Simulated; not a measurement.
Input (RI-MP2/def2-TZVPPD): A basis named .json is the Basis Set Exchange file of that set.

Input:
```yaml
crystal:
  periodic: [false, false, false]
  atoms:
    - {symbol: Mg, position_ang: [-0.00000000, -0.00000000, -0.75868323]}
    - {symbol: F, position_ang: [0.00000000, 0.00000000, 1.01157765]}
basis:
  gaussian:
    orbitals: def2-TZVPPD.json
    fitting: {mean_field: def2-universal-jkfit, correlation: def2-TZVPPD-RIFIT.json}
total_charge: 1
magnetization: {spin_polarized: false}
correlation: {method: mp2, electrons: outside_noble_gas}
```

End of the output:

```
WARN dft: RAYON_NUM_THREADS=1 ignored (pool sized by the plan → 1); use --threads N
Functional definition: HF
integrals: 0.01 GiB planned
189 factors; integrals over basis functions are off by at most 1.6e0 eV
193 factors; integrals over basis functions are off by at most 1.2e0 eV
mean field: 0.09 GiB planned
mean field evaluation 1: about -8121.9337 eV, gradient 8.7e1 eV
mean field evaluation 2: about -8122.6275 eV, gradient 8.1e1 eV
mean field evaluation 4: about -8132.3701 eV, gradient 6.1e-1 eV
mean field evaluation 8: about -8132.3732 eV, gradient 1.9e-6 eV
mean field -8132.37319375 eV, -298.8592025500 hartree, gradient 1.9e-6 eV, S^2 0.000000; 0 other end points of the search recorded, 0 dependent functions left out
6 core orbitals not correlated
reference -8132.37319375 eV, -298.8592025500 hartree; 4, 4 occupied and 65, 65 virtual orbitals, 193 factors
second order -7.64157979 eV of doubles, -0.00000000 eV of singles
Total energy: -8140.01477354 eV, -299.1400254276 hartree
```
